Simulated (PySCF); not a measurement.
Orbital picture of AtI

BHandHLYP at R = 2.759 Å; At def2-TZVPP with ECP60, I def2-TZVPP with ECP28; scalar-relativistic core potentials (PySCF 2.14). State: ¹Σ⁺ (singlet), closed shell. Only the outer orbitals are listed, counted within each symmetry, core potentials removing the inner ones.

| orbital | occ. | ε (eV) | on At (%) | main shells (%) |
| --- | --- | --- | --- | --- |
| 7σ | 2 | -23.79 | 81 | 80 At s, 17 I s |
| 8σ | 2 | -20.82 | 20 | 80 I s, 18 At s |
| 9σ | 2 | -11.08 | 46 | 51 I p, 44 At p |
| 5π | 2 | -9.82 | 43 | 57 I p, 42 At p |
| 5π | 2 | -9.82 | 43 | 57 I p, 42 At p |
| 6π | 2 | -8.06 | 57 | 57 At p, 42 I p |
| 6π | 2 | -8.06 | 57 | 57 At p, 42 I p |
| 10σ | 0 | -2.85 | 54 | 51 At p, 44 I p |
| 11σ | 0 | 3.78 | 90 | 93 At p, 18 I d |
| 12σ | 0 | 4.23 | 9 | 92 I p, 18 At d |

**Question.** Which are the highest filled and the lowest empty level, where do they sit, and how wide is the gap?

**Answer.** Highest filled 6π at -8.06 eV (in %: 57 At p, 42 I p); lowest empty 10σ at -2.85 eV (in %: 51 At p, 44 I p); the gap at BHandHLYP is 5.21 eV.

| Property | Result |
| --- | --- |
| bond order (Mayer) | 1.08 |
| ⟨S²⟩ | 0.000 |
| charge on At (Mulliken, basis-dependent) | 0.06 |
| charge on At (Löwdin, basis-dependent) | 0.06 |
| dipole moment (positive dipole means At(−)I(+)) | -0.71 D |

Spin–orbit coupling is left out, which matters for elements this heavy, above all for dissociation energies.
